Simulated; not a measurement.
Neutral livermorium, configuration [Rn] 5f14 6d8 7s2 7p6 (a chosen configuration; the ground configuration is not known).

All-electron calculation, Dirac Kohn-Sham, PBEsol, spin-unpolarised, spherical densities, finite nucleus; open shells fill j = l - 1/2 first; Fermi nuclear charge, rms radius 6.12 fm (estimated from 0.836 A^(1/3) + 0.57 fm). Program: a radial shooting solver on a logarithmic mesh with Libxc functionals.

Energy parts (hartree):
| part | energy |
|---|---|
| total | -52226.0037 |
| kinetic | 77877.1775 |
| electron-nucleus | -147666.8406 |
| Hartree | 18308.1497 |
| exchange-correlation | -744.4903 |

Orbitals (lengths in bohr, moments of r in powers of bohr; <r^-3> diverges for s and p1/2; r(max) is where P^2 peaks; r(90%) holds 90 % of the orbital's charge):
[
 {"orbital": "1s1/2", "occ.": "2", "eigenvalue (hartree)": "-7751.326", "r(max)": "0.004765", "<r^-3>": "-", "r(90%)": "0.0176", "<r^4>": "4.954e-08"},
 {"orbital": "2s1/2", "occ.": "2", "eigenvalue (hartree)": "-1603.941", "r(max)": "0.03224", "<r^-3>": "-", "r(90%)": "0.0610", "<r^4>": "5.765e-06"},
 {"orbital": "2p1/2", "occ.": "2", "eigenvalue (hartree)": "-1569.989", "r(max)": "0.02033", "<r^-3>": "-", "r(90%)": "0.0509", "<r^4>": "2.898e-06"},
 {"orbital": "2p3/2", "occ.": "4", "eigenvalue (hartree)": "-1080.818", "r(max)": "0.03314", "<r^-3>": "85090", "r(90%)": "0.0699", "<r^4>": "9.982e-06"},
 {"orbital": "3s1/2", "occ.": "2", "eigenvalue (hartree)": "-433.8593", "r(max)": "0.09353", "<r^-3>": "-", "r(90%)": "0.150", "<r^4>": "0.0002103"},
 {"orbital": "3p1/2", "occ.": "2", "eigenvalue (hartree)": "-415.7910", "r(max)": "0.08447", "<r^-3>": "-", "r(90%)": "0.141", "<r^4>": "0.0001662"},
 {"orbital": "3p3/2", "occ.": "4", "eigenvalue (hartree)": "-296.7694", "r(max)": "0.1092", "<r^-3>": "23550", "r(90%)": "0.176", "<r^4>": "0.0004038"},
 {"orbital": "3d3/2", "occ.": "4", "eigenvalue (hartree)": "-267.0376", "r(max)": "0.08220", "<r^-3>": "4279", "r(90%)": "0.155", "<r^4>": "0.0002407"},
 {"orbital": "3d5/2", "occ.": "6", "eigenvalue (hartree)": "-247.6929", "r(max)": "0.08809", "<r^-3>": "2751", "r(90%)": "0.164", "<r^4>": "0.0002988"},
 {"orbital": "4s1/2", "occ.": "2", "eigenvalue (hartree)": "-126.6154", "r(max)": "0.2075", "<r^-3>": "-", "r(90%)": "0.309", "<r^4>": "0.003933"},
 {"orbital": "4p1/2", "occ.": "2", "eigenvalue (hartree)": "-117.4270", "r(max)": "0.2013", "<r^-3>": "-", "r(90%)": "0.305", "<r^4>": "0.003723"},
 {"orbital": "4p3/2", "occ.": "4", "eigenvalue (hartree)": "-83.10599", "r(max)": "0.2461", "<r^-3>": "7023", "r(90%)": "0.368", "<r^4>": "0.007934"},
 {"orbital": "4d3/2", "occ.": "4", "eigenvalue (hartree)": "-68.52380", "r(max)": "0.2320", "<r^-3>": "1258", "r(90%)": "0.363", "<r^4>": "0.007405"},
 {"orbital": "4d5/2", "occ.": "6", "eigenvalue (hartree)": "-63.21531", "r(max)": "0.2432", "<r^-3>": "776.8", "r(90%)": "0.379", "<r^4>": "0.008817"},
 {"orbital": "4f5/2", "occ.": "6", "eigenvalue (hartree)": "-44.12956", "r(max)": "0.1976", "<r^-3>": "213.9", "r(90%)": "0.360", "<r^4>": "0.006998"},
 {"orbital": "4f7/2", "occ.": "8", "eigenvalue (hartree)": "-42.54907", "r(max)": "0.2023", "<r^-3>": "192.1", "r(90%)": "0.367", "<r^4>": "0.007586"},
 {"orbital": "5s1/2", "occ.": "2", "eigenvalue (hartree)": "-34.46989", "r(max)": "0.4116", "<r^-3>": "-", "r(90%)": "0.594", "<r^4>": "0.05538"},
 {"orbital": "5p1/2", "occ.": "2", "eigenvalue (hartree)": "-30.22980", "r(max)": "0.4134", "<r^-3>": "-", "r(90%)": "0.606", "<r^4>": "0.05919"},
 {"orbital": "5p3/2", "occ.": "4", "eigenvalue (hartree)": "-20.12728", "r(max)": "0.4963", "<r^-3>": "2062", "r(90%)": "0.728", "<r^4>": "0.1239"},
 {"orbital": "5d3/2", "occ.": "4", "eigenvalue (hartree)": "-13.87892", "r(max)": "0.5097", "<r^-3>": "338.1", "r(90%)": "0.776", "<r^4>": "0.1579"},
 {"orbital": "5d5/2", "occ.": "6", "eigenvalue (hartree)": "-12.48829", "r(max)": "0.5322", "<r^-3>": "204.3", "r(90%)": "0.811", "<r^4>": "0.1890"},
 {"orbital": "5f5/2", "occ.": "6", "eigenvalue (hartree)": "-5.02578", "r(max)": "0.5619", "<r^-3>": "43.88", "r(90%)": "0.946", "<r^4>": "0.3458"},
 {"orbital": "5f7/2", "occ.": "8", "eigenvalue (hartree)": "-4.71158", "r(max)": "0.5736", "<r^-3>": "38.78", "r(90%)": "0.968", "<r^4>": "0.3796"},
 {"orbital": "6s1/2", "occ.": "2", "eigenvalue (hartree)": "-7.23082", "r(max)": "0.8029", "<r^-3>": "-", "r(90%)": "1.18", "<r^4>": "0.8654"},
 {"orbital": "6p1/2", "occ.": "2", "eigenvalue (hartree)": "-5.60462", "r(max)": "0.8349", "<r^-3>": "-", "r(90%)": "1.25", "<r^4>": "1.088"},
 {"orbital": "6p3/2", "occ.": "4", "eigenvalue (hartree)": "-3.26873", "r(max)": "1.020", "<r^-3>": "452.8", "r(90%)": "1.55", "<r^4>": "2.573"},
 {"orbital": "6d3/2", "occ.": "4", "eigenvalue (hartree)": "-1.30412", "r(max)": "1.169", "<r^-3>": "54.99", "r(90%)": "1.93", "<r^4>": "6.058"},
 {"orbital": "6d5/2", "occ.": "4", "eigenvalue (hartree)": "-1.08436", "r(max)": "1.233", "<r^-3>": "31.75", "r(90%)": "2.05", "<r^4>": "7.831"},
 {"orbital": "7s1/2", "occ.": "2", "eigenvalue (hartree)": "-0.91380", "r(max)": "1.710", "<r^-3>": "-", "r(90%)": "2.71", "<r^4>": "23.64"},
 {"orbital": "7p1/2", "occ.": "2", "eigenvalue (hartree)": "-0.49495", "r(max)": "1.910", "<r^-3>": "-", "r(90%)": "3.20", "<r^4>": "46.04"},
 {"orbital": "7p3/2", "occ.": "4", "eigenvalue (hartree)": "-0.20194", "r(max)": "2.535", "<r^-3>": "47.72", "r(90%)": "4.50", "<r^4>": "180.2"}
]

The highest occupied level is 7p3/2 at -5.495 eV. The electron density at the nucleus is 5.044e+07 e/bohr^3. Summed over all electrons, <r^2> = 101.3 bohr^2, which gives a Langevin (diamagnetic) susceptibility term of -80.2 x 10^-6 cm^3/mol.

Timing: the run behind this took 0.22 s on one thread (processor not recorded).
